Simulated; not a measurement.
`B1C=C[SiH2]1`, relaxed with RKS PBE0-D4/def2-TZVP in the Gaussian-basis code of the program from a PBE-D4/def2-SVP geometry. The force threshold is 0.005 eV/Å; the program also tests the step.

The species carries charge 0 and has multiplicity 1.

Start:

```xyz
9

B    -0.320    0.743   -1.027
C     1.066    0.522   -0.361
C     0.809   -0.352    0.675
Si   -1.071   -0.532    0.372
H    -0.649    1.422   -1.977
H     2.071    0.927   -0.595
H     1.566   -0.745    1.382
H    -1.527   -1.929    0.023
H    -1.945   -0.055    1.508
```

Task: By how much does the energy fall, and how many steps does the optimiser take? (Estimate.)

Result: the program gave: 1.57 kcal/mol, in 20 steps, 2 of them rejected.

Task: Which bonds change most? (An estimate is asked.)

Result: The calculation gave: B1–Si4 from 2.037 to 1.998 Å; C3–Si4 from 1.912 to 1.880 Å; B1–C2 from 1.553 to 1.521 Å; Si4–H8 from 1.510 to 1.486 Å.

Task: Give the relaxed structure. (An estimate is asked.)

Result: the program gave:
```xyz
9

B    -0.301    0.732   -0.966
C     1.081    0.252   -0.551
C     0.743   -0.200    0.691
Si   -1.076   -0.544    0.363
H    -0.597    1.731   -1.548
H     2.092    0.453   -0.899
H     1.420   -0.249    1.543
H    -1.288   -1.953   -0.057
H    -2.073   -0.222    1.424
```

Wall times of runs on this molecule (9 atoms): PBE0-D4/def2-SVP single point, 0.9 s; PBE0-D4/def2-TZVP relaxation, 55 s; PBE0-D4/def2-TZVP vibrational analysis, 98 s. They ran on 2 threads of Arm Neoverse V2. The hosts were shared, so the times are rough. The program was a development build.
